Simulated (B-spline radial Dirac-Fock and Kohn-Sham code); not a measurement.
# Binding energies of Rf⁶⁶⁺ at several levels of theory

System: the Rf⁶⁶⁺ ion in the configuration [Kr] 4d2 (predicted ground configuration).

The density-functional columns are spherical, spin-unpolarised Dirac-Kohn-Sham results without Breit or QED terms: −ε is minus the orbital energy of the initial state and ΔSCF the difference of two total energies. The reference in the last column comes from ΔSCF Dirac-Fock with Breit, self-energy and vacuum polarisation, finite nucleus, configuration average. All numbers are from a radial finite-basis atomic code, in eV; a selection of levels is shown. The Kohn-Sham columns are given as differences from the reference. For the 1s level of heavy atoms much of the gap between ΔSCF and the reference is the Breit and QED part, -1148.8 eV here; for other levels the error of the functional can be larger.

```tsv
level	LDA −ε − DF	LDA ΔSCF − DF	Dirac-Fock
K	+162.4	+1164.6	160968.0
L1	-215.3	+15.4	35122.7
L2	-111.8	+184.5	34127.4
L3	-193.0	+26.5	27013.3
M1	-154.7	-62.2	12174.0
M2	-120.5	-21.0	11730.9
M3	-123.0	-38.1	9970.3
M4	-89.2	+9.7	9314.9
M5	-94.1	+0.3	8987.6
N1	-60.8	-12.8	5760.5
N2	-34.0	+15.1	5547.6
N3	-40.5	+3.2	4951.7
N4,5	-38.0	+7.3	4603.5
```

Values without a named source are computed, but for edge energies of neutral atoms, which are taken from tables.
